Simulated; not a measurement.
`F[Si](Cl)(Cl)[O][GeH3]` + `C=C=CC` → `C=C=[CH][GeH3]` + `CO[Si](F)(Cl)Cl`  (formal exchange of groups at a Ge–O bond)

Gas-phase electronic energies from the program, PBE0-D4/def2-TZVP geometries. CBS: MP2 limit from def2 TZ/QZ plus the TZ coupled-cluster correction, frozen cores. Functionals use def2-TZVPP. For Ge outer-core shells are correlated without core-valence functions, which leaves a few kJ/mol of doubt a bond. Scalar relativity is left out up to krypton. Each species was taken in one conformer, which may not be the lowest.

```
        level  ΔE (kcal/mol)
      ωB97M-V           24.9
HF/def2-TZVPP           27.1
```

What does CCSD(T)/CBS give? (Estimate.)

The program gave: +25.3 kcal/mol. The listed levels differ from it by -0.4, 1.8 kcal/mol.

Largest T1 diagnostic among the species: 0.012.

From PBE to PBE0 (25 % exact exchange), in def2-TZVPP and without D4, ΔE moves by +1.0 kcal/mol. In def2-TZVPP, CCSD(T) changes the Hartree–Fock value by −2.0 kcal/mol (the triples alone add −0.4 kcal/mol) and MP2 changes it by −1.4 kcal/mol.

CCSD(T)/CBS has its own doubt, a few kJ/mol and more with outer-core shells, so smaller differences from it don't rank the levels.

Wall times of runs on species here: PBE0-D4/def2-TZVP vibrational analysis (3 runs), 34 s to 1.7 min each. They ran on 3 to 4 threads of Intel Xeon Platinum 8488C (where recorded), plus one NVIDIA H100 GPU for one of the runs. Some shared hosts and GPUs; development build.
